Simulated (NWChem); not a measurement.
C$_{3}$H$_{8}$BN; SMILES of its parts BC.CC#N

```xyz
13

B      0.6841     1.4605     0.0530
H      1.4302     1.5938    -0.8972
H      1.2752     1.6041     1.1054
C     -0.7022     2.2962    -0.0586
H     -1.3913     2.1135     0.7780
H     -1.2540     2.1049    -0.9897
H     -0.4654     3.3680    -0.0454
C     -0.2445    -2.6165     0.0028
C      0.0794    -1.1963     0.0204
N      0.3431    -0.0737     0.0347
H     -1.3279    -2.7524    -0.0750
H      0.1072    -3.0934     0.9233
H      0.2357    -3.1006    -0.8536
```
Atoms are numbered in this order, from 1.

Program: NWChem. Pople sets run with spherical d functions. The geometry was optimised at B3LYP/6-31G* (spherical d). B3LYP is NWChem's, with the RPA form of VWN correlation. Atomic charges in e: unrestrained fits to the electrostatic potential beside Mulliken populations; buried atoms are poorly determined by the fit.

For level Hartree-Fock/6-31G*:

- ESP B1: 0.39
- Mulliken B1: 0.26
- ESP C4: -0.20
- Mulliken C4: -0.65
- Mulliken C8: -0.55
- Mulliken C9: 0.39
- Mulliken N10: -0.35

How do the values read with level B3LYP/def2-SVP instead?


| Item | Value |
|---|---|
| ESP B1 | 0.19 |
| Mulliken B1 | -0.12 |
| ESP C4 | -0.07 |
| Mulliken C4 | -0.04 |
| Mulliken C8 | 0.09 |
| Mulliken C9 | -0.24 |
| Mulliken N10 | 0.27 |
